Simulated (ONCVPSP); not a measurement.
**uranium: ONCV pseudisation with LDA (Perdew-Wang 92), fully relativistic reference atom.**

U, optimised norm-conserving Vanderbilt (ONCV), made with ONCVPSP 4.0.1 (LDA (Perdew-Wang 92), fully relativistic). Core [Xe] 4f14 5d10, reference 5f3 6s2 6p6 6d1 7s2. Waves: 6s+7s: rc 2.30 bohr, ncon 5, nbas 10, qcut 4.5 1/bohr, 2 projectors; 6p: rc 2.85 bohr, ncon 3, nbas 7, qcut 4.6 1/bohr, 1 projector; 6d: rc 2.55 bohr, ncon 4, nbas 8, qcut 4.5 1/bohr, 2 projectors, debl 1.4 Ha; 5f: rc 1.65 bohr, ncon 3, nbas 7, qcut 11.6 1/bohr, 2 projectors, debl 1.5 Ha. Local part: polynomial inside 1.55 bohr (lpopt 5, dvloc0 6 Ha). Core correction: Teter function, fcfact 3, rcfact 1.2.

Open shells are filled in proportion to 2j + 1.

All-electron outer shells of the reference configuration (LDA (PZ), scalar-relativistic, ld1.x):

```
shell  level (eV)  outermost node (bohr)  outermost maximum (bohr)
   5d      -99.00                   0.43                      0.80
   6s      -48.09                   0.78                      1.35
   6p      -23.37                   0.89                      1.61
   7s       -4.40                   1.75                      3.46
   5f       -3.48                   0.44                      1.07
   6d       -2.47                   1.07                      2.41
```

**Question.** Does the generator finish with these settings?

**Answer.** Yes, a potential is produced and its reference levels are reproduced.

**Question.** Estimate the cutoffs (Ha) at which the residual kinetic energy of the hardest occupied pseudo-wave falls to 1 and 0.1 mHa per electron.

**Answer.** 45 Ha and 51 Ha.

**Question.** What does a ghost test show?

**Answer.** No bound ghost flagged; no localised positive-energy state flagged.

**Question.** Which valence shell sets the plane-wave cutoff?

**Answer.** 5f: 45 Ha for 1 mHa per electron, against 9 Ha for 6s.

Its largest configuration-test error is +38 meV (5f2 6s2 6p6 6d2 7s2). 1 of 4 tests not solved or not reliable.

Time and hardware: the ONCVPSP run behind this took 10 s of wall time on one thread (processor not recorded).
